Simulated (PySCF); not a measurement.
A side-by-side comparison of computed properties.

First species: HfCpCl3, C₅H₅Cl₃Hf (singlet state).
Cartesian coordinates in Å at the PBE0-D3(BJ)/def2-SVP level; atoms count from 1:
```xyz
14
C5H5Cl3Hf angstrom
Hf     0.0793   -0.0080   -1.3490
C     -1.2498   -0.0858    0.7528
C     -0.5015    1.1175    0.8038
C      0.8692    0.7763    0.8857
C      0.9698   -0.6390    0.8987
C     -0.3386   -1.1711    0.8201
H     -2.3335   -0.1640    0.6608
H     -0.9075    2.1269    0.7586
H      1.7045    1.4769    0.9126
H      1.8957   -1.2115    0.9404
H     -0.6016   -2.2275    0.7933
Cl     2.3028   -0.0148   -2.1277
Cl    -0.9545    1.8518   -2.3578
Cl    -0.9538   -1.8715   -2.3491
```

Second species: 5-methylthiazole, C4H5NS.
InChI=1S/C4H5NS/c1-4-2-5-3-6-4/h2-3H,1H3

Levels: PBE0/def2-SVPD for HOMO energy, LUMO energy, HOMO–LUMO gap and static isotropic polarisability; TDDFT PBE0/def2-SVPD for lowest singlet excitation; TDA PBE0/def2-SVPD for lowest triplet excitation (Tamm–Dancoff). Geometries: PBE0-D3(BJ)/def2-SVP. Each structure is a single optimised conformer of the isolated species (atoms past krypton carry core potentials, spin–orbit coupling is left out); the electronic structure was computed with PySCF and density fitting.

```tsv
property	column X	column Y
HOMO energy	-7.08 eV	-8.08 eV
LUMO energy	-0.81 eV	-1.86 eV
HOMO–LUMO gap	6.27 eV	6.22 eV
lowest singlet excitation	5.38 eV	4.86 eV
lowest triplet excitation (Tamm–Dancoff)	3.70 eV	4.49 eV
static isotropic polarisability	70.1 au	128.7 au
```

(1) Which column belongs to which species?

(2) How does each property change from the first species to the second?

Results:

(1) Column X is the second species and column Y the first. The first has 14 atoms and 158 electrons, the second 11 and 52.

(2) HOMO energy +1.00 eV; LUMO energy +1.05 eV; HOMO–LUMO gap +0.05 eV; lowest singlet excitation +0.52 eV; lowest triplet excitation (Tamm–Dancoff) -0.79 eV; static isotropic polarisability -58.6 au.

On the first: In wavenumbers S1 is 39200 cm⁻¹ (1 eV = 8065.54 cm⁻¹). No computed singlet falls in the visible range (750 to 380 nm, 1.65 to 3.26 eV); S1 lies 1.60 eV above its blue end. Atoms past krypton carry effective core potentials; spin–orbit coupling is left out.

On the second: The polarisability is 10.39 Å³ as a volume (1 au = 0.148185 Å³), or 1.35 au for each of the 52 electrons. The principal polarisabilities are 47.7, 77.1 and 85.6 au; their mean is the isotropic value.

Cost: of two timed runs behind this (TDDFT PBE0/def2-SVPD; inputs of 11 to 14 atoms), the shorter took 1.7 min of wall time and the longer 3 min, on one thread of Arm Neoverse V1 or Intel Xeon at 2.5 GHz. The hosts were shared with other jobs.
